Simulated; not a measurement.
Tm IV, configuration [Xe] 4f10 6s2 (not the ground configuration). Calculated with a radial shooting solver on a logarithmic mesh with Libxc functionals: Dirac Kohn-Sham, LDA (Slater exchange, Perdew-Wang correlation), spin-unpolarised, spherical densities, finite nucleus; open shells fill j = l - 1/2 first; Fermi nuclear charge, rms radius 5.2256 fm.

X-ray form factor f0, the Fourier transform of the density (f0(0) = 66):

sin(theta)/lambda (1/angstrom)  f0 (electrons)
0.05                                    65.209
0.1                                     63.085
0.15                                    60.176
0.2                                     56.973
0.25                                    53.747
0.3                                     50.594
0.4                                     44.664
0.5                                     39.444
0.6                                     35.024
0.8                                     28.135
1                                       23.150
1.25                                    18.973
1.5                                     16.346
2                                       12.845

Timing: the calculation behind this needed 0.15 s on one thread (processor not recorded).
